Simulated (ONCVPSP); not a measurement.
**PBE ONCV dataset for phosphorus (P), scalar-relativistic all-electron reference.**

```json
{
 "Element": "phosphorus",
 "Generator": "ONCVPSP 4.0.1",
 "Type": "optimised norm-conserving Vanderbilt (ONCV)",
 "Functional": "PBE",
 "Relativity": "scalar-relativistic",
 "Frozen core": "[Ne]",
 "Valence charge": "5",
 "Reference configuration": "3s2 3p1 (charge +2)",
 "Partial waves": "3s: rc 1.10 bohr, ncon 4, nbas 8, qcut 7.1 1/bohr, 2 projectors, debl 1.6 Ha; 3p: rc 1.65 bohr, ncon 5, nbas 9, qcut 4 1/bohr, 2 projectors, debl 1.1 Ha; d scattering state at 0.09 Ha: rc 1.40 bohr, ncon 4, nbas 9, qcut 7.8 1/bohr, 2 projectors, debl 1.3 Ha",
 "Local potential": "polynomial inside 0.95 bohr (lpopt 3, dvloc0 0 Ha)",
 "Core correction": "Teter function, fcfact 3.25, rcfact 1.4"
}
```

All-electron outer shells of the reference configuration (PBE, scalar-relativistic, ld1.x):

| shell | level (eV) | outermost node (bohr) | outermost maximum (bohr) |
| --- | --- | --- | --- |
| 2s | -197.53 | 0.14 | 0.42 |
| 2p | -148.09 | – | 0.36 |
| 3s | -33.96 | 0.65 | 1.52 |
| 3p | -24.28 | 0.63 | 1.68 |

Q: Is a potential produced?

A: No. ONCVPSP 4.0.1 stopped with "optimize: ERROR ps0norm > uunorm, code will stop": the continuity conditions at rc already need more norm inside rc than the all-electron wave has, so norm conservation cannot be met. It happened in the s channel.

Run time: the ONCVPSP run behind this lasted 0.25 s of wall time on one thread (processor not recorded).
